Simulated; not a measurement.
H6InN (SMILES N.[InH3]) moved off its minimum; all values from the program, cores frozen in correlated methods. Elements past Kr take the def2 small-core potentials, without spin–orbit coupling.
(charge 0, multiplicity 1)
```xyz
8

In    -0.2954    -0.0357     0.1706
H      0.5141    -0.8515     1.5570
H     -0.7764     1.6073     0.2443
H     -1.2454    -1.1213    -0.8211
N      1.6855     0.2816    -1.2628
H      1.3550     0.6850    -2.0191
H      2.0672    -0.6293    -1.4487
H      2.2742     0.8603    -0.7948
```

### Question
Give the forces (eV/Å), the total energy and the dipole at CCSD(T)/def2-TZVPPD.

### Answer

```csv
atom,Fx,Fy,Fz
In1,0.233,-0.740,0.461
H2,-0.045,0.256,-0.272
H3,-0.049,0.604,0.025
H4,-0.012,-0.095,-0.246
N5,-0.952,-4.157,3.283
H6,-1.811,2.326,-4.740
H7,0.316,-0.005,-0.087
H8,2.320,1.810,1.575
```
Energy -247.5176 hartree, dipole 4.66 D.
